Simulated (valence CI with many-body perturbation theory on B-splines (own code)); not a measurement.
# Valence orbitals of Cn³⁹⁺

Method: configuration interaction combined with many-body perturbation theory (CI+MBPT): five valence electrons over a frozen Dirac-Fock core [Xe] 4f14, radial functions for each j: 7 s, 7 p, 8 d, 6 f, 4 g, 1 h, with the one-electron correlation potential Σ1 (screened to all orders), the two-electron term Σ2, the three-electron term Σ3, Breit, model QED; selected single and double excitations, second order for the rest, scaled by the run's own slope (own B-spline code, finite nucleus).

No measured spectrum was set against this ion. As an estimate, large intervals hold to a few tenths of a per cent, small ones and those within an open d or f shell to about a per cent. Excitations out of the core, of the other parity, are not computed and may begin above about 131 eV (a cautious bound); beyond it only levels of the ground parity were kept, without lifetimes. The start configuration was taken from a lighter ion of the sequence.

These are the spectroscopic orbitals of the CI (the correlating ones are not listed), shaped by the core and the other valence electrons. h is the expectation value of the core's Dirac-Fock operator, without the valence repulsion; Σ1 is computed up to l = 3 at one energy for each symmetry, that of its lowest orbital but kept below the first core excitation, so for empty shells it is not the orbital's own correlation shift; Breit and QED include the response of the core.

```csv
Orbital,h (hartree),Σ1 (cm⁻¹),Breit (cm⁻¹),QED (cm⁻¹),⟨r⟩ (bohr)
6s1/2,-47.065,-16384,9281,6676,0.7372
7s1/2,-31.356,-6615,4989,3624,1.107
8s1/2,-22.442,-3518,2941,2181,1.552
6p1/2,-44.961,-16643,13850,1331,0.7533
7p1/2,-30.186,-7004,7640,746,1.131
8p1/2,-21.721,-3775,4475,455,1.585
6p3/2,-40.636,-10726,5383,1382,0.8402
7p3/2,-27.8,-5048,3128,810,1.232
8p3/2,-20.257,-2864,2339,507,1.703
5d3/2,-59.719,-22031,10923,-1041,0.5159
6d3/2,-37.408,-10628,5075,-353,0.8645
7d3/2,-25.94,-5389,2877,-190,1.280
5d5/2,-58.158,-19685,6673,-374,0.5323
6d5/2,-36.646,-10529,3257,-68.9,0.8841
7d5/2,-25.505,-5382,1925,-31.5,1.303
5f5/2,-50.174,-39018,2964,-1094,0.5486
6f5/2,-32.781,-11569,1625,-456,0.9267
5f7/2,-49.749,-32871,935,-788,0.5554
6f7/2,-32.558,-10959,630,-316,0.9341
5g7/2,-42.089,,-287,-609,0.5604
5g9/2,-42.015,,-1230,-522,0.5629
```

Among the shells of the start configuration 5d5, Σ1 is largest in size for 5d3/2, where it is 0.17 % of h.

Lowest root of each symmetry, sizes in configuration state functions:

```csv
J,Parity,Roots,Reference,Variational,Second order,Change by selected CI (cm⁻¹),Change by second order (cm⁻¹)
1/2,even,6,108,27710,505603,-7221,-21
3/2,even,8,193,29239,897515,-6695,-53
5/2,even,11,251,29621,1233389,-7019,-82
7/2,even,8,268,27964,1426934,-6409,-137
9/2,even,6,253,28236,1448789,-6698,-143
11/2,even,4,208,28355,1431517,-6604,-84
13/2,even,2,156,28711,1055176,-6289,-43
1/2,odd,5,48,31981,571915,-15373,-37
3/2,odd,8,83,31983,1083627,-13525,-108
5/2,odd,10,100,31988,1469376,-15635,-114
7/2,odd,10,99,31366,1646759,-15841,-193
9/2,odd,8,80,30938,1740176,-15116,-257
11/2,odd,6,57,31063,1578419,-14461,-211
13/2,odd,4,34,31363,1134858,-14700,-148
15/2,odd,2,17,31091,897335,-14805,-86
17/2,odd,1,6,22840,489710,-14143,-42
```

The run behind this needed 9 min (wall time) on one thread of Intel Xeon at 2.3 GHz. The host was shared with other jobs.
